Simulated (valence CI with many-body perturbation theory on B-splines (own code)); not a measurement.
**Pa XI: key properties**

Computed by configuration interaction combined with many-body perturbation theory (CI+MBPT): three valence electrons over a frozen Dirac-Fock core [Xe] 4f14 5d10, a basis of 8 s, 8 p, 9 d, 9 f, 6 g, 3 h, 2 i functions for each j, with the one-electron correlation potential Σ1 (screened to all orders), the two-electron term Σ2, the three-electron term Σ3, Breit, model QED; selected single and double excitations, second order for the rest, scaled by the run's own slope (own B-spline code, finite nucleus).

No measured levels were compared; by estimate levels hold to about 250 cm⁻¹ or 0.2 % of their energy and the worst to 1 %, as in measured heavy ions of charge 2 to 7; those with d or f electrons hold less well. Core correlation moves these levels by up to 16000 cm⁻¹, and in measured spectra 5 to 20 % of such shifts remained as error; rates that hang on mixing are uncertain with them.

Levels are named by their leading jj configuration (3d3/2^4 stands for four electrons in 3d with j = 3/2), which in mixed levels can hold well under half, so a name can repeat and another be missing.

Rates and lifetimes use the calculated energies. Strong lines usually hold to 10 to 20 %, long lifetimes can be off by a factor of two.

Task: What is the ground level?

Result: (6s^2 6p1/2) J=1/2, composition 99 % 6s²6p ²P°, g = 0.665.

Task: Name the longest-lived excited levels whose lifetime is computed, and their main decay.

Result: (5f7/2^2 6s) J=13/2 at 469380 cm⁻¹ lives 645 μs, mostly by E2 to (5f7/2 6s 6p1/2) J=9/2; (5f5/2 5f7/2 6s) J=11/2 at 484980 cm⁻¹ lives 321 μs, mostly by E2 to (5f7/2 6s 6p1/2) J=7/2; (5f7/2^2 6s) J=11/2 at 490790 cm⁻¹ lives 251 μs, mostly by E2 to (5f7/2 6s 6p1/2) J=7/2. The lifetime of (5f7/2 6s^2) J=7/2 is too uncertain to give, and may be longer.

Task: What is the ionisation energy?

Result: 153.92 eV; NIST lists 153 ± 2.4 eV (theoretical).

Task: How well does LS coupling describe the low levels?

Result: Among the lowest 20 levels the leading LS term, summed over configurations, holds 69 % on average. For single configurations the figures are 66 % in LS and 85 % in jj coupling. Terms mix most in the J = 5/2 level at 313480 cm⁻¹, where the leading one holds 34 %.

Task: Among levels below 509970 cm⁻¹, which E1 lines absorb most strongly from the ground level?

Result: to (6s^2 6d3/2) J=3/2 at 28.62 nm, f = 1.36; to (6s 6p1/2 6p3/2) J=1/2 at 35.64 nm, f = 0.637; to (6s 6p1/2 6p3/2) J=3/2 at 36.46 nm, f = 0.584.

The run behind this took 3.5 min of wall time on one thread of Intel Xeon at 2.3 GHz. The host was shared with other jobs.
